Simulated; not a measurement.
`Oc1cccnc1`, relaxed with RKS PBE-D4/def2-SVP from a rough embedded geometry. The force threshold is 0.03 eV/Å; the program also tests the step.

The species carries charge 0 and has multiplicity 1.

Start:

```xyz
12

O     0.828   -0.129   -2.253
C     0.350   -0.134   -0.940
C     0.529    0.986   -0.155
C    -0.068    1.089    1.113
C    -0.690   -0.096    1.587
N    -0.849   -1.202    0.872
C    -0.350   -1.188   -0.398
H     0.644   -0.972   -2.602
H     1.066    1.909   -0.581
H     0.113    1.935    1.734
H    -1.080   -0.099    2.576
H    -0.493   -2.100   -0.953
```

```json
{"step": "1", "energy (eV)": "-8786.1955", "largest force (eV/Å)": "3.016", "largest move (Å)": "0.000"}
{"step": "2", "energy (eV)": "-8786.4638", "largest force (eV/Å)": "1.157", "largest move (Å)": "0.110"}
{"step": "3", "energy (eV)": "-8786.5191", "largest force (eV/Å)": "0.390", "largest move (Å)": "0.048"}
{"step": "4", "energy (eV)": "-8786.5230", "largest force (eV/Å)": "0.235", "largest move (Å)": "0.023"}
{"step": "5", "energy (eV)": "-8786.5264", "largest force (eV/Å)": "0.156", "largest move (Å)": "0.016"}
{"step": "6", "energy (eV)": "-8786.5270", "largest force (eV/Å)": "0.054", "largest move (Å)": "0.013"}
{"step": "7", "energy (eV)": "-8786.5272", "largest force (eV/Å)": "0.016", "largest move (Å)": "0.005"}
```

End:

```xyz
12

O     0.847   -0.135   -2.219
C     0.343   -0.111   -0.959
C     0.515    1.047   -0.177
C    -0.010    1.055    1.119
C    -0.685   -0.084    1.593
N    -0.852   -1.191    0.853
C    -0.351   -1.201   -0.386
H     0.643   -1.003   -2.616
H     1.051    1.910   -0.599
H     0.104    1.941    1.762
H    -1.108   -0.102    2.613
H    -0.498   -2.124   -0.983
```

It took 16 s on 4 threads of an Intel Xeon on a shared host, with 0.18 GiB of host memory at the peak.
